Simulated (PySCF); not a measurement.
Species: C5H6N2S.
Geometry (GFN2-xTB, Å), atoms numbered from 1 in this order:
```xyz
14
C5H6N2S angstrom
C      2.7953    0.2717    0.7245
N      2.8244   -0.2794   -0.4541
S      1.3004   -0.5601   -0.9633
C      0.6499    0.1171    0.5197
C     -0.7689    0.2152    0.8091
C     -1.7421    0.4862   -0.3131
C     -1.7058   -0.8614    0.3159
N      1.6062    0.5095    1.3021
H      3.7076    0.5342    1.2286
H     -0.9664    0.6620    1.7749
H     -2.5768    1.1359   -0.1016
H     -1.3357    0.5992   -1.3069
H     -1.2736   -1.6767   -0.2446
H     -2.5150   -1.1537    0.9666
```

Theory: PBE0/def2-SVPD in PySCF (dipole) on a GFN2-xTB geometry, gas phase.

Take the most abundant isotopes and a rigid rotor. The values belong to one conformer with, in the numbering `[cH:1]1[n:2][s:3][c:4]([CH:5]2[CH2:6][CH2:7]2)[n:8]1`, S3–C4–C5–C6 -35°.

Problem. What are A, B and C (MHz)?

Solution. Ia = 116.09, Ib = 367.22, Ic = 443.96 u·Å²; 505379 MHz·u·Å²/I gives A = 4354, B = 1376, C = 1138 MHz.

Problem. Classify the top.

Solution. An asymmetric top. Ray's parameter κ = (2B − A − C)/(A − C) = -0.852; −1 is the prolate and +1 the oblate limit.

Problem. What does the inertial defect say?

Solution. Not planar: Δ = Ic − Ia − Ib = -39.35 u·Å². For a rigid frame Δ = −2 Σ m c², so Σ m c² = 19.68 u·Å² lies off the ab plane: 6.40 from hydrogen and 13.28 from heavier atoms. The atom farthest from that plane is 1.26 Å away.

Problem. Which lines would a microwave search look for?

Solution. The dipole components are |μa| = 2.82 D, |μb| = 0.00 D, |μc| = 0.00 D; the mirror of this Cs structure is the ab plane, so μc vanishes by symmetry and there are no c-type lines. The squared components, which scale the intensities, stand as 1.00 : 0.00 (a : b). Some of the stronger lines:

| type | branch | J(Ka,Kc) | MHz | lower level (cm⁻¹) |
| --- | --- | --- | --- | --- |
| a | Q | 5(2,3) ← 5(2,4) | 463 | 1.670 |
| a | Q | 2(1,1) ← 2(1,2) | 714 | 0.343 |
| a | Q | 3(1,2) ← 3(1,3) | 1427 | 0.582 |
| a | Q | 4(1,3) ← 4(1,4) | 2375 | 0.901 |
| a | Q | 5(1,4) ← 5(1,5) | 3554 | 1.299 |
| a | R | 2(1,2) ← 1(1,1) | 4791 | 0.183 |
| a | R | 3(1,3) ← 2(1,2) | 7179 | 0.343 |
| a | R | 3(0,3) ← 2(0,2) | 7489 | 0.251 |
| a | R | 3(2,2) ← 2(2,1) | 7544 | 0.665 |
| a | R | 3(2,1) ← 2(2,0) | 7598 | 0.665 |
| a | R | 3(1,2) ← 2(1,1) | 7892 | 0.367 |
| a | R | 4(0,4) ← 3(0,3) | 9924 | 0.501 |
| a | R | 4(2,3) ← 3(2,2) | 10048 | 0.916 |
| a | R | 4(3,2) ← 3(3,1) | 10084 | 1.433 |
| a | R | 4(3,1) ← 3(3,0) | 10087 | 1.433 |
| a | R | 4(2,2) ← 3(2,1) | 10182 | 0.919 |
| a | R | 4(1,3) ← 3(1,2) | 10505 | 0.630 |
| a | R | 5(1,5) ← 4(1,4) | 11923 | 0.901 |
| a | R | 5(0,5) ← 4(0,4) | 12312 | 0.832 |
| a | R | 5(2,4) ← 4(2,3) | 12542 | 1.252 |
| a | R | 5(4,2) ← 4(4,1) | 12603 | 2.492 |
| a | R | 5(4,1) ← 4(4,0) | 12603 | 2.492 |
| a | R | 5(3,3) ← 4(3,2) | 12615 | 1.769 |
| a | R | 5(1,4) ← 4(1,3) | 13102 | 0.980 |

No GFN2-xTB frequencies stand behind this structure, so it isn't proved a minimum. No vibrational averaging or centrifugal distortion is included, and the geometry carries the error of its method. Quadrupole hyperfine structure (14N) is left out.

Cost: the TDDFT PBE0/def2-SVPD run behind this (14 atoms in its input) took 36 s (wall time) on one thread of Arm Neoverse V2, with a peak memory of 0.87 GiB. The host was shared, so the time is rough.
